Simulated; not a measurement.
Values are calculated unless marked as measured or tabulated.
Mt, 109 electrons, occupied as [Rn] 5f14 6d6.75 7s2 7p0.25 (fractional occupations, a model configuration). Code: a radial shooting solver on a logarithmic mesh with Libxc functionals. Model: Dirac Kohn-Sham, PBE, spin-unpolarised, spherical densities, finite nucleus; open shells fill j = l - 1/2 first; Fermi nuclear charge, rms radius 6.02 fm (estimated from 0.836 A^(1/3) + 0.57 fm).

Unscreened Slater integrals over Kohn-Sham orbitals (eV). Large and small components are both included. Empty in this configuration: 7p3/2.

| integral | value |
|---|---|
| F0(7p1/2,7p1/2) | 6.8188 |
| F0(7p1/2,6d5/2) | 8.2268 |
| G3(7p1/2,6d5/2) | 1.8996 |
| F0(7p1/2,6d3/2) | 8.3708 |
| G1(7p1/2,6d3/2) | 2.3663 |
| F0(7p1/2,7s1/2) | 7.7185 |
| G1(7p1/2,7s1/2) | 4.8033 |
| F0(7p1/2,7p3/2) | 5.4378 |
| G2(7p1/2,7p3/2) | 2.3400 |
| F0(6d5/2,6d5/2) | 11.992 |
| F2(6d5/2,6d5/2) | 6.1815 |
| F4(6d5/2,6d5/2) | 4.0652 |
| F0(6d5/2,6d3/2) | 12.516 |
| F2(6d5/2,6d3/2) | 6.4548 |
| G2(6d5/2,6d3/2) | 6.4189 |
| G4(6d5/2,6d3/2) | 4.2366 |
| F0(6d5/2,7s1/2) | 10.136 |
| G2(6d5/2,7s1/2) | 3.9266 |
| F0(6d5/2,7p3/2) | 6.0093 |
| F2(6d5/2,7p3/2) | 1.7288 |
| G1(6d5/2,7p3/2) | 0.95652 |
| G3(6d5/2,7p3/2) | 0.68136 |
| F0(6d3/2,6d3/2) | 13.116 |
| F2(6d3/2,6d3/2) | 6.8302 |
| F0(6d3/2,7s1/2) | 10.414 |
| G2(6d3/2,7s1/2) | 3.5351 |
| F0(6d3/2,7p3/2) | 6.0617 |
| F2(6d3/2,7p3/2) | 1.5707 |
| G1(6d3/2,7p3/2) | 0.68875 |
| G3(6d3/2,7p3/2) | 0.52282 |
| F0(7s1/2,7s1/2) | 9.1382 |
| F0(7s1/2,7p3/2) | 5.8337 |
| G1(7s1/2,7p3/2) | 2.1105 |
| F0(7p3/2,7p3/2) | 4.6782 |
| F2(7p3/2,7p3/2) | 2.3833 |

The run behind this took 0.3 s on one thread (processor not recorded).
